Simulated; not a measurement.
Species: the polonium ion Po3+. Configuration: [Hg] 6p0.75 7p0.25 (fractional occupations, a model configuration). All-electron calculation, scalar-relativistic Kohn-Sham, MS2 meta-GGA, spin-polarised, spherical densities, finite nucleus; open shells are filled with parallel spins first (spin-orbit coupling, left out, can overturn this in heavy ions); meta-GGA in the generalised Kohn-Sham scheme; Fermi nuclear charge, rms radius 5.5628 fm. Program: a radial shooting solver on a logarithmic mesh with Libxc functionals.

Radial electron density D(r) = 4 pi r^2 rho(r):

| r (bohr) | D(r) (e/bohr) | spin D(r) |
|---|---|---|
| 0.002174 | 38.95 | -0.0000380 |
| 0.002994 | 56.17 | -0.0000313 |
| 0.004156 | 77.40 | 0.0000253 |
| 0.005723 | 98.46 | 0.000216 |
| 0.007882 | 114.0 | 0.000736 |
| 0.01085 | 118.0 | 0.00196 |
| 0.01507 | 110.1 | 0.00448 |
| 0.02075 | 104.6 | 0.00835 |
| 0.02858 | 120.7 | 0.0119 |
| 0.03935 | 151.9 | 0.0105 |
| 0.05463 | 156.7 | 0.00137 |
| 0.07523 | 130.0 | -0.00220 |
| 0.1036 | 135.2 | 0.0141 |
| 0.1427 | 149.6 | 0.0170 |
| 0.1981 | 102.5 | -0.00167 |
| 0.2727 | 91.52 | 0.0314 |
| 0.3756 | 99.32 | 0.0167 |
| 0.5173 | 54.01 | 0.0178 |
| 0.7181 | 30.04 | 0.106 |
| 0.9889 | 22.74 | -0.0161 |
| 1.362 | 10.94 | 0.106 |
| 1.875 | 4.062 | 0.458 |
| 2.603 | 1.125 | 0.357 |
| 3.585 | 0.2008 | 0.128 |
| 4.937 | 0.08448 | 0.0827 |
| 6.799 | 0.02797 | 0.0280 |
| 9.438 | 0.001632 | 0.00163 |

D(r) has 4 maxima, at r = 0.0101, 0.0481, 0.134, 0.339 bohr, and minima at 0.0199, 0.0855, 0.242 bohr, inside which lie 1.87, 10.97, 30.13 electrons.

Run time: the calculation behind this took 0.2 s of wall time on one thread (processor not recorded).
